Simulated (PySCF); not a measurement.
Structure problem from calculated spectra and properties.

Formula: C2H7ClSi2.

| Quantity | Value |
| --- | --- |
| Valence photoelectron | vertical ionisation energy: 9.76 eV [ΔSCF CAM-B3LYP/def2-SVPD] |
| XPS | Si2p3/2 106.8, Si2p3/2 107.1, Cl2p3/2 206.1, C1s 290.2, C1s 291.7, Si1s 1846.6, Si1s 1846.8, Cl1s 2828.7 eV [ΔSCF SCAN, pcX-2 on the ionised atom, pcseg-1 elsewhere, spin-free X2C, 2p3/2 from a spin–orbit splitting computed afterwards within the 2p shell] |
| 1H NMR | chemical shifts (computed TMS as zero) by class: 6.82 (1 H), 4.23 (3 H), 4.12 (3 H) ppm [GIAO B97-2/pcSseg-2] |
| Triplet | lowest triplet excitation (Tamm–Dancoff): 3.76 eV [TDA CAM-B3LYP/def2-SVPD] |
| 13C NMR | chemical shifts (computed TMS as zero) by class: 168.6 (1 C), 146.5 (1 C) ppm [GIAO B97-2/pcSseg-2] |
| Rotational structure | rotational constants A, B, C: 3.775, 1.373, 1.031 GHz [PBE0-D3(BJ)/def2-SVP] |

The electronic properties come from PySCF, for the isolated species, density fitting. Levels stand in brackets. Geometry: PBE0-D3(BJ)/def2-SVP; no solvent, vibrations or thermal averaging. NMR classes are plain means over equivalent atoms (diastereotopic ones count apart unless rotation or inversion swaps them), as if these changed places fast.

Task: Give a SMILES that accounts for the data.

Result: Numbering: `[SiH3:1]/[CH:2]=[C:3](/[SiH3:4])[Cl:5]`. Its formula, C2H7ClSi2, gives 1 degree of unsaturation: 0 rings and 1 π bond in the structure found. 2 carbons fall into 2 classes; from least to most shielded: vinylic C–Cl carbon [C3] (168.6 ppm), alkene CH carbon [C2] (146.5 ppm). Hydrogen classes from least to most shielded: 1 H on an alkene CH carbon, C2 (6.82 ppm), 3 H on an SiH3 silicon, Si4 (4.23 ppm), 3 H on an SiH3 silicon, Si1 (4.12 ppm). The core levels belong to: Si2p3/2 106.8 eV, SiH3 silicon [Si1]; Si2p3/2 107.1 eV, SiH3 silicon [Si4]; Cl2p3/2 206.1 eV, vinyl chlorine [Cl5]; C1s 290.2 eV, alkene CH carbon [C2]; C1s 291.7 eV, vinylic C–Cl carbon [C3]; Si1s 1846.6 eV, SiH3 silicon [Si1]; Si1s 1846.8 eV, SiH3 silicon [Si4]; Cl1s 2828.7 eV, vinyl chlorine [Cl5]. The hole state at 291.7 eV has ⟨S²⟩ = 0.82 against 0.75, so that value is less sure. The first electron is taken from the HOMO, whose largest Löwdin shares are 0.29 on the alkene CH carbon, 0.28 on the vinyl chlorine, 0.27 on the vinylic C–Cl carbon and 0.05 on an SiH3 silicon. The optimised geometry has point group Cs and is an asymmetric top. Structure: `[SiH3]/C=C(/[SiH3])Cl`. Computed isomers that give other values at the same levels: `C=C[SiH2][SiH2]Cl` (13C chemical shifts (computed TMS as zero) by class: 147.0 (1 C), 136.0 (1 C) ppm); `Cl[SiH]1C[SiH2]C1` (13C chemical shifts (computed TMS as zero) by class: 4.2 (2 C) ppm); `[SiH3]/C=C/[SiH2]Cl` (13C chemical shifts (computed TMS as zero) by class: 158.4 (1 C), 154.1 (1 C) ppm). The assignments are read from this structure; whether some other isomer fits the data as well wasn't checked.

Timing: 7 timed runs behind this (inputs of 12 atoms) needed 25 to 77 s of wall time each (median 41 s), on one thread of various Arm Neoverse processors. Among them: PBE0-D3(BJ)/def2-SVP geometry optimisation, 25 s; B97-2/pcSseg-2 NMR shielding (4 runs), 36 to 77 s each; TDDFT CAM-B3LYP/def2-SVPD, 77 s. The times give a sense of scale, and aren't a controlled comparison. The hosts were shared with other jobs.
